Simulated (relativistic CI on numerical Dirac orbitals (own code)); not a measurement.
## Calculated levels, Cf⁵⁶⁺

Computed by Dirac-Coulomb-Breit CI, orbitals from a KLI potential per configuration, model QED, unscaled Slater integrals (own radial code, finite nucleus).

Configuration list (outside the closed core [Ar] 3d10): 4s2 4p6 4d6, 4s2 4p6 4d5 4f, 4s2 4p5 4d7, 4s2 4p5 4d6 4f, 4s 4p6 4d7, 4s 4p6 4d6 4f, 4s2 4p6 4d5 5s, 4s2 4p6 4d4 4f 5s, 4s2 4p6 4d5 5d, 4s2 4p6 4d5 6s, 4s 4p6 4d6 5s, 4p6 4d8, 4p5 4d9, 4p5 4d8 4f, 4s2 4p6 4d4 5s2, 4s2 4p6 4d3 4f 5s2, 4s2 4p5 4d4 4f 5s2, 4s 4p6 4d4 4f 5s2. Double excitations out of closed p, d and f shells are left out; levels of such configurations are missing from the list, as are those of other unlisted configurations, and high levels can miss mixing partners.

The lowest level is 4s2 4p6 4d6 3F_4, with 42 % of that term; Hund's rules for 4s2 4p6 4d6 give 5D with J = 4, of which the calculation keeps J, while another term leads.

```
No.   Configuration  Term  J   E (eV)   %     Next component (%)  Landé g  Lifetime (s)
  1     4s2 4p6 4d6    3F  4    0.000  42                  25 5D    1.216              
  2     4s2 4p6 4d6    3P  2    5.023  36                  23 3D    1.232      4.84e+01
  3     4s2 4p6 4d6    3P  0   18.062  58                  31 1S               1.08e-01
  4     4s2 4p6 4d6    5D  3   73.857  55                  28 3F    1.315      1.91e-07
  5     4s2 4p6 4d6    5D  4   74.153  46                  23 3H    1.187      2.19e-07
  6     4s2 4p6 4d6    5D  1   77.191  41                  31 3P    1.216      1.65e-07
  7     4s2 4p6 4d6    3G  5   79.173  62                  37 3H    1.128      9.94e-07
  8     4s2 4p6 4d6    3H  6   79.219  63                  36 1I    1.097      1.58e-03
  9     4s2 4p6 4d6    3F  2   83.860  46                  26 3P    1.001      3.46e-07
 10     4s2 4p6 4d6    3D  3   84.912  33                  25 3G    1.066      5.89e-07
 11     4s2 4p6 4d6    3P  0   89.920  56                  38 1S               2.60e-05
 12     4s2 4p6 4d6    3P  1   93.783  73                  21 3D    1.281      4.48e-07
 13     4s2 4p6 4d6    1G  4   93.922  49                  24 3F    1.051      1.14e-05
 14     4s2 4p6 4d6    3F  3   94.695  58                  36 1F    1.058      8.46e-07
 15     4s2 4p6 4d6    1D  2   94.793  27                  25 3D    1.122      2.24e-06
 16     4s2 4p6 4d6    5D  2  151.313  65                  21 3P    1.421      9.42e-08
 17     4s2 4p6 4d6    5D  0  153.190  66                  31 1S               8.41e-08
 18     4s2 4p6 4d6    3H  4  154.890  41                  34 3F    1.106      1.22e-07
 19     4s2 4p6 4d6    5D  3  156.471  36                  18 3D    1.201      1.27e-07
 20     4s2 4p6 4d6    3H  5  157.573  62                  38 3G    1.087      2.03e-07
 21     4s2 4p6 4d6    1I  6  159.651  63                  36 3H    1.052      3.55e-07
 22     4s2 4p6 4d6    3F  3  162.007  43                  35 3G    0.990      1.83e-07
 23     4s2 4p6 4d6    3D  1  162.626  51                  38 3P    0.977      1.49e-07
 24     4s2 4p6 4d6    1G  4  164.339  48                  38 3G    1.038      2.53e-07
 25     4s2 4p6 4d6    3F  2  165.246  35                  30 3P    1.048      2.22e-07
 26     4s2 4p6 4d6    3F  2  173.135  63                  23 3P    0.912      1.41e-07
 27     4s2 4p6 4d6    3F  4  175.574  62                  33 1G    1.157      2.33e-07
 28     4s2 4p6 4d6    1D  2  186.010  72                  11 3P    1.028      2.70e-07
 29     4s2 4p6 4d6    1S  0  197.826  77                  21 3P               2.03e-07
 30     4s2 4p6 4d6    3P  1  233.529  57                  42 5D    1.493      6.09e-08
 31     4s2 4p6 4d6    1G  4  241.112  34                  24 3F    1.033      9.11e-08
 32     4s2 4p6 4d6    3P  2  244.583  27                  25 1D    1.166      9.39e-08
 33     4s2 4p6 4d6    3F  3  245.827  36                  23 1F    1.066      9.82e-08
 34  4s2 4p6 4d5 4f   3H°  4  305.594  21                 19 3G°    1.031      1.62e-10
 35  4s2 4p6 4d5 4f   3G°  3  307.566  19                 19 3F°    1.056      1.85e-10
 36  4s2 4p6 4d5 4f   3F°  2  310.049  25                 17 3D°    1.015      6.91e-10
 37  4s2 4p6 4d5 4f   3H°  5  313.350  19                 18 3G°    1.062      1.99e-09
 38  4s2 4p6 4d5 4f   5D°  1  314.360  24                 24 3D°    1.092      1.69e-10
 39  4s2 4p6 4d5 4f   3P°  0  316.249  44                 39 5D°               3.87e-09
 40     4s2 4p6 4d6    3P  0  320.009  62                  22 1S               5.05e-08
 41  4s2 4p6 4d5 4f   3F°  4  332.655  24                 15 3G°    1.181      6.60e-11
 42     4s2 4p5 4d7   5G°  6  333.828  24  17 4s2 4p6 4d5 4f 3H°    1.215      1.25e-10
 43  4s2 4p6 4d5 4f   3D°  2  334.920  16                 14 3P°    1.212      8.36e-11
 44     4s2 4p5 4d7   3G°  5  335.947  28                 22 5F°    1.197      3.58e-11
 45     4s2 4p5 4d7   3D°  3  338.263  30                 11 3F°    1.207      3.53e-11
 46     4s2 4p5 4d7   5G°  6  340.013  34                 20 3H°    1.220      8.36e-11
 47     4s2 4p5 4d7   3P°  0  342.711  58                 33 1S°               5.13e-11
 48     4s2 4p5 4d7   3G°  5  351.459  14  14 4s2 4p6 4d5 4f 3G°    1.150      1.84e-12
 49     4s2 4p5 4d7   3D°  3  351.488  21  12 4s2 4p6 4d5 4f 3F°    1.171      3.36e-12
 50     4s2 4p5 4d7   3F°  4  353.853  49                 21 5D°    1.257      1.00e-11
 51  4s2 4p6 4d5 4f   3D°  1  354.737  24                 21 3P°    1.070      5.52e-12
 52     4s2 4p5 4d7   3P°  2  354.876  32                 28 1D°    1.241      2.65e-11
 53     4s2 4p5 4d7   3F°  4  357.803  29                 15 5D°    1.201      2.26e-12
 54     4s2 4p5 4d7   3P°  2  359.671  19                 14 3D°    1.207      2.08e-12
 55     4s2 4p5 4d7   3D°  3  359.832  26                 12 5P°    1.261      2.23e-12
 56     4s2 4p5 4d7   3D°  3  364.206  43                 12 3F°    1.204      4.42e-12
 57     4s2 4p5 4d7   3P°  1  364.758  19                 13 3S°    1.308      2.42e-12
 58     4s2 4p5 4d7   1P°  1  373.505  21                 20 3D°    0.960      2.60e-12
 59  4s2 4p6 4d5 4f   5I°  4  377.169  20                 20 3H°    1.049      2.39e-10
 60  4s2 4p6 4d5 4f   3G°  3  378.052  20                 18 7F°    1.057      7.96e-11
 61  4s2 4p6 4d5 4f   7F°  2  379.457  23                 20 3F°    1.044      4.47e-11
 62  4s2 4p6 4d5 4f   7F°  0  380.696  29                 29 3P°               2.27e-10
 63  4s2 4p6 4d5 4f   3D°  1  380.901  26                 24 7F°    0.932      1.20e-11
 64  4s2 4p6 4d5 4f   5I°  5  381.295  24                 23 3H°    1.004      1.69e-10
 65  4s2 4p6 4d5 4f   3K°  6  381.428  29                 29 3I°    0.994      2.77e-10
 66  4s2 4p6 4d5 4f   3I°  5  382.458  19                 18 3G°    1.085      2.95e-10
 67  4s2 4p6 4d5 4f   5G°  3  383.121  22                 22 5H°    0.939      2.42e-11
 68  4s2 4p6 4d5 4f   3G°  4  383.810  20                 19 5H°    1.074      8.93e-11
 69  4s2 4p6 4d5 4f   5G°  2  383.946  46                 17 3F°    0.743      4.61e-10
 70  4s2 4p6 4d5 4f   3K°  7  384.604  31                 20 3L°    1.031      2.42e-09
```

Energies count from the lowest computed level; ° marks odd parity; lifetimes are radiative, by E1, M1, E2, M2, E3 decay to levels of this space only.

The mean weight of the leading LS term, summed over parents, in these 70 levels is 39 %, and that of the leading jj configuration (from the same eigenvectors) 90 %, so jj coupling describes them better and the LS labels are nominal.

At this charge energies of transitions that change n are usually good to better than 1 %, and those within a shell (Δn = 0) to a few per cent.

LS names give the leading component of a level, which can be under half, so a name can repeat, a term be missing and a line seem to break the LS rules.

Timing: the calculation behind this took 8 s of wall time on one thread of AMD EPYC 9R45 (Zen 5). The host was shared, so the time is rough.
